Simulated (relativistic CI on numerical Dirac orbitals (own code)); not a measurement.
Sensitivity of the levels of Cf72+ to α and to the nuclear radius

Method of calculation: Dirac-Coulomb-Breit CI, KLI orbitals optimised for each configuration, derivatives by finite differences, unscaled Slater integrals, QED left out (own radial code, finite nucleus).

Configurations in the expansion (outside the closed core [Ne]): 3s2 3p6 3d8, 3s2 3p5 3d9, 3s2 3p4 3d10, 3s 3p6 3d9, 3p6 3d10, 3s 3p5 3d10, 3s2 3p6 3d7 4s, 3s2 3p6 3d7 4p. Levels of other configurations are missing.

With x = (α/α₀)² − 1 an excitation energy changes as ω = ω₀ + qx; K = 2q/ω₀ is the relative enhancement. Terms are leading LS components, so labels can repeat. The field-shift factor is F = δν/δ⟨r²⟩ for the transition from the lowest level.

Lowest level 3s2 3p6 3d8 3F_4.

```csv
Level,ω₀ (cm⁻¹),q (cm⁻¹),K,F (GHz/fm²)
3s2 3p6 3d8 1D_2,109172,14350,0.263,1.1
3s2 3p6 3d8 1S_0,357754,43880,0.245,9.35
3s2 3p6 3d8 3F_3,2048369,2.155e+06,2.1,224
3s2 3p6 3d8 3P_2,2162664,2.162e+06,2,225
3s2 3p6 3d8 1G_4,2209578,2.138e+06,1.94,226
3s2 3p6 3d8 3P_1,2231913,2.182e+06,1.96,228
3s2 3p6 3d8 3F_2,4180038,4.314e+06,2.06,447
3s2 3p6 3d8 3P_0,4469699,4.341e+06,1.94,454
3s2 3p5 3d9 3F°_4,6372433,2.526e+06,0.793,444
3s2 3p5 3d9 1D°_2,6494288,2.546e+06,0.784,443
3s2 3p5 3d9 3D°_3,6683117,2.559e+06,0.766,453
3s2 3p5 3d9 1P°_1,6812715,2.577e+06,0.756,421
3s2 3p5 3d9 3D°_2,8598815,4.691e+06,1.09,671
```

At this charge energies of transitions that change n are usually good to better than 1 %, and those within a shell (Δn = 0) to a few per cent.
